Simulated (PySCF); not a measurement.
In(F)(OH)2(NH3) (FH5InNO2), SMILES N.[OH][In]([OH])[F] (of its parts, which are bonded in the computed structure), neutral, multiplicity 1. Atoms are numbered in the order given.

```xyz
10

In    -0.0416     0.1102     0.1710
F      1.8107     0.7806    -0.0732
O     -0.2899    -1.6166     1.1715
H     -0.5788    -1.4873     2.0841
O     -1.4821     1.4862    -0.0990
H     -1.0715     2.3580    -0.1901
N      0.1373    -1.1586    -1.7395
H     -0.5190    -0.9873    -2.5016
H      0.0379    -2.1282    -1.4294
H      1.0883    -1.0249    -2.0895
```

Geometry optimised at r2SCAN-D4/def2-SVP. The structure was generated by enumeration; whether it is a known compound was not checked. The def2 effective core potentials stand for the cores of In; spin–orbit coupling is left out. The values are those of a single conformer.

Level of theory: r2SCAN/def2-TZVP (PySCF).

ESP charges are fitted to the potential on shells at 1.4 to 2.0 van der Waals radii. Atomic charges (e):

```
atom  ESP fit  Mulliken  Löwdin
----  -------  --------  ------
In1      1.06      1.08    0.26
F2      -0.53     -0.53   -0.30
O3      -0.79     -0.70   -0.34
H4       0.38      0.31    0.16
O5      -0.78     -0.68   -0.33
H6       0.37      0.31    0.16
N7      -0.60     -0.66   -0.14
H8       0.29      0.28    0.17
H9       0.31      0.30    0.18
H10      0.29      0.29    0.18
```
